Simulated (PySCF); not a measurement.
The vertical singlet excitations below were computed for one of the candidates. The calculation used TDDFT wB97X-D/def2-SVPD, vertical, gas phase, core orbitals frozen in the response (PySCF). Geometries: PBE0-D3(BJ)/def2-SVP, one conformer each.

```csv
state,λ (nm),f
S1,220.2,0.0015
S2,191.4,0.046
S3,175.2,0.010
S4,171.8,0.0062
S5,164.1,0.113
S6,159.4,0.0061
```

Question: Which structure fits? All have the formula C6H9NS.
A. `C[C@@H](S)[C@@H]1C[C@H]1C#N`
B. `C#CCN(C)C(C)=S`
C. `CSC1=CC=CN1C`
D. `CN(C)C1=CC=CS1`
E. `CC#CCN(C)C=S`

Answer: A. Its S1, at 5.63 eV, is the highest among the candidates; the nearest of the others has S1 at 5.04 eV. S1 is HOMO→LUMO (78%). Löwdin shares by element: HOMO sulfur 74%, carbon 12% or more, hydrogen 6% or more; LUMO sulfur 44%, carbon 12% or more, hydrogen 12% or more (atoms not listed hold the other 32%). At the same level the other candidates give, for their lowest levels:
- `CC#CCN(C)C=S`: 353 nm (f 0.000); 239 nm (f 0.307); 199 nm (f 0.058); 197 nm (f 0.030); 190 nm (f 0.048); HOMO -7.94, LUMO 0.82 eV
- `C#CCN(C)C(C)=S`: 355 nm (f 0.000); 243 nm (f 0.274); 205 nm (f 0.069); 197 nm (f 0.005); 194 nm (f 0.052); HOMO -7.83, LUMO 0.82 eV
- `CN(C)c1cccs1`: 253 nm (f 0.197); 242 nm (f 0.003); 225 nm (f 0.022); 207 nm (f 0.005); 198 nm (f 0.005); T1 3.41 eV; HOMO -7.10, LUMO 1.80 eV
- `CSc1cccn1C`: 246 nm (f 0.000); 223 nm (f 0.019); 214 nm (f 0.300); 207 nm (f 0.003); 195 nm (f 0.013); HOMO -7.15, LUMO 2.07 eV

The values belong to the conformer `[CH3:1][C@@H:2]([SH:3])[C@@H:4]1[CH2:5][C@H:6]1[C:7]#[N:8]`: C1–C2–C4–C5 154°, H–S3–C2–C1 61°.
Triplets come from the Tamm–Dancoff approximation.

Timing: 5 timed runs behind this (TDDFT wB97X-D/def2-SVPD; inputs of 17 atoms) needed 82 s to 2.7 min of wall time each (median 1.8 min), on one thread (processor not recorded).
